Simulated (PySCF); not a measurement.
An unknown is described by computed data only.

Formula: C3H7FSi.

| Quantity | Value |
| --- | --- |
| XPS | Si2p3/2 106.8, C1s 290.5, C1s 290.9, C1s 293.0, F1s 692.4, Si1s 1846.5 eV [ΔSCF SCAN, pcX-2 on the ionised atom, pcseg-1 elsewhere, spin-free X2C, 2p3/2 from a spin–orbit splitting computed afterwards within the 2p shell] |
| Rotational structure | rotational constants A, B, C: 9.481, 2.105, 1.902 GHz [GFN2-xTB] |
| UV, first state | lowest singlet excitation: 7.76 eV (160 nm, f = 0.014) [TDDFT CAM-B3LYP/def2-SVPD] |
| Polarisability | 61.4 au [CAM-B3LYP/def2-SVPD] |
| Triplet | lowest triplet excitation (Tamm–Dancoff): 7.50 eV [TDA CAM-B3LYP/def2-SVPD] |
| Dipole | 1.55 D [CAM-B3LYP/def2-SVPD] |
| UV, strongest line | among the 8 lowest singlet transitions: S5 at 8.58 eV (144 nm, f = 0.044) [TDDFT CAM-B3LYP/def2-SVPD] |

Electronic properties: PySCF, gas phase, density fitting. Levels stand in brackets. Geometry: GFN2-xTB; no solvent, vibrations or thermal averaging.

**Question.** Propose a structure and show how it fits.

**Answer.** Numbering: `[F:1][C@@H:2]1[CH2:3][C@H:4]1[SiH3:5]`. Its formula, C3H7FSi, gives 1 degree of unsaturation: 1 ring and 0 π bonds in the structure found. The core levels belong to: Si2p3/2 106.8 eV, SiH3 silicon [Si5]; C1s 290.5 eV, sp3 carbon bound to silicon [C4]; C1s 290.9 eV, three-membered-ring carbon [C3]; C1s 293.0 eV, sp3 C–F carbon [C2]; F1s 692.4 eV, alkyl fluorine [F1]; Si1s 1846.5 eV, SiH3 silicon [Si5]. The optimised geometry has point group C1 and is an asymmetric top. Structure: `F[C@@H]1C[C@H]1[SiH3]`. Computed isomers that give other values at the same levels: `F[C@H]1CC[SiH2]1` (core binding energies: Si2p3/2 106.6, C1s 290.1, C1s 290.7, C1s 292.0, F1s 691.8, Si1s 1846.3 eV); `C=CC[SiH2]F` (core binding energies: Si2p3/2 107.8, C1s 290.1, C1s 290.6, C1s 290.8, F1s 692.1, Si1s 1847.6 eV); `C[Si@@H]1C[C@@H]1F` (core binding energies: Si2p3/2 106.6, C1s 290.0, C1s 290.5, C1s 291.9, F1s 691.9, Si1s 1846.3 eV). The assignments are read from this structure; whether some other isomer fits the data as well wasn't checked. The mirror image fits equally.

Timing: 5 timed runs behind this (inputs of 12 atoms) took 24 to 82 s of wall time each (median 42 s), on one thread of various Arm Neoverse processors (where recorded). For example: TDDFT CAM-B3LYP/def2-SVPD, 24 s. Some hosts were shared, so the times are rough.
